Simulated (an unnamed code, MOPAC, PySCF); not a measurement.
Torsional profile of SMILES [GeH3][CH2]c1ccco1 (C5H8GeO). Scanned: dihedral Ge1–C2–C3–O7; all other coordinates were relaxed at B3LYP-D3(BJ)/def2-SVP. Points at φ and −φ are mirror images. Heavy atoms are numbered in the order of the SMILES [GeH3][CH2]c1ccco1, hydrogens after them in the order of the atoms that carry them; the mirror image has the same energies with the sign of each dihedral reversed.

PM7, restricted, heats of formation // B3LYP-D3(BJ)/def2-SVP (MOPAC); RHF/6-31G* = restricted Hartree-Fock/6-31G*, spherical d, density fitting // B3LYP-D3(BJ)/def2-SVP run with PySCF; RHF/cc-pVTZ // B3LYP-D3(BJ)/def2-SVP (unnamed code); CCSD(T)/cc-pVDZ = unnamed code with CCSD(T) on RHF/cc-pVDZ, cores with 3d frozen // B3LYP-D3(BJ)/def2-SVP.

Energies relative to the lowest point of each profile, in kcal/mol:

| φ / ° | PM7 | RHF/6-31G* | RHF/cc-pVTZ |
|---|---|---|---|
| -165 | 0.7 | 1.2 | 1.1 |
| -135 | 0.4 | 1.2 | 1.3 |
| -105 | 0.0 | 0.7 | 0.9 |
| -75 | 0.1 | 0.0 | 0.0 |
| -45 | 0.6 | 0.3 | 0.3 |
| -15 | 1.0 | 1.4 | 1.7 |
| 15 | 1.0 | 1.4 | 1.7 |
| 45 | 0.6 | 0.3 | 0.3 |
| 75 | 0.1 | 0.0 | 0.0 |
| 105 | 0.0 | 0.7 | 0.9 |
| 135 | 0.4 | 1.2 | 1.3 |
| 165 | 0.7 | 1.2 | 1.1 |

Question: Estimate the CCSD(T)/cc-pVDZ values at these points.

Answer: -165: 0.9; -135: 0.8; -105: 0.6; -75: 0.0; -45: 0.0; -15: 0.7; 15: 0.7; 45: 0.0; 75: 0.0; 105: 0.6; 135: 0.8; 165: 0.9 (kcal/mol).
